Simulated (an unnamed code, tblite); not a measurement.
Cost and result up the ladder for In₁₄P₁₄H₃₄, a nanocrystal cut from wurtzite InP (hydrogen-capped) (62 atoms). The state is a singlet with charge 0. Geometry: PBE-D4/def2-SVP.

Cartesian coordinates in Å:
```
P -2.158 4.539 -1.908
In -1.597 3.340 -4.236
In -4.766 0.892 -2.359
P -2.255 1.071 -3.144
In -0.597 4.253 0.157
P 1.682 4.392 -1.162
In -3.169 1.592 1.517
P -4.281 -0.162 0.023
P -0.744 1.766 0.677
In -0.529 0.310 -1.422
In 3.343 2.369 -1.177
P 1.877 0.628 -2.386
In -3.197 -2.494 -0.074
P -0.791 -2.161 -0.886
In -0.887 -3.482 -3.132
In 3.295 -1.519 -2.651
P 1.703 -3.237 -3.778
P -2.782 0.427 3.850
In 1.001 1.144 2.482
P 3.287 1.396 1.207
In -1.380 -1.776 4.143
P -2.844 -3.156 2.462
P 0.815 -1.373 2.926
In 0.920 -2.934 0.874
In 4.800 -0.701 1.106
P 3.242 -2.299 -0.190
In 2.434 -2.142 4.825
P 4.725 -1.567 3.557
H -2.449 5.936 -2.033
H -3.455 4.102 -1.486
H -2.781 3.875 -5.389
H 0.139 3.506 -4.368
H -5.260 2.533 -2.022
H -5.577 -0.296 -3.332
H -2.081 0.065 -4.151
H -0.685 5.451 1.410
H 1.361 4.610 -2.540
H 2.375 5.620 -0.908
H -4.012 3.103 1.732
H -5.568 -0.366 0.622
H 4.897 2.775 -1.837
H 1.704 1.173 -3.700
H -4.159 -3.726 -0.841
H -1.670 -2.478 -4.324
H -1.118 -5.179 -2.827
H 4.849 -1.316 -3.405
H 1.897 -3.112 -5.192
H 2.384 -4.486 -3.618
H -4.037 0.258 4.518
H -2.233 1.407 4.736
H 0.957 2.181 3.885
H 4.068 2.330 1.967
H -1.447 -2.382 5.772
H -4.109 -3.423 3.077
H -2.340 -4.495 2.493
H 0.854 -4.632 1.272
H 6.395 -0.468 0.451
H 3.995 -3.520 -0.230
H 2.370 -0.992 6.130
H 2.429 -3.880 4.910
H 5.510 -0.634 4.309
H 5.649 -2.660 3.616
```

The unnamed code on 11 threads of AMD EPYC 7R13 on a shared host and a whole NVIDIA H100 80GB HBM3; xTB runs through tblite. Times are rough, summed over both states, and most runs start from the orbitals of an earlier one. PBE0-D4/def2-TZVP serves as the yardstick here, not as an exact answer. The other state is a triplet.

In the def2 sets In takes a core potential; there is no spin–orbit coupling. The xTB rows come from tblite. Single mean-field runs in def2-TZVP are fitted with def2-universal-jkfit. HOMO above LUMO, or a gap near zero within one spin, warns that the state may not be the lowest or that an electron is smeared out.

xTB has no spin-polarisation term.

```tsv
level	functions	wall time	vertical triplet (eV)	difference from PBE0-D4/def2-TZVP (eV)	remarks
GFN2-xTB	286	–	2.86	-1.08	–
GFN1-xTB	320	–	2.79	-1.15	–
PBE-D4/def2-TZVP (with forces)	1422	37 s	3.20	-0.73	gap within one spin near zero (triplet)
PBE0-D4/def2-TZVP	1422	85 s	3.94	0.00	–
```
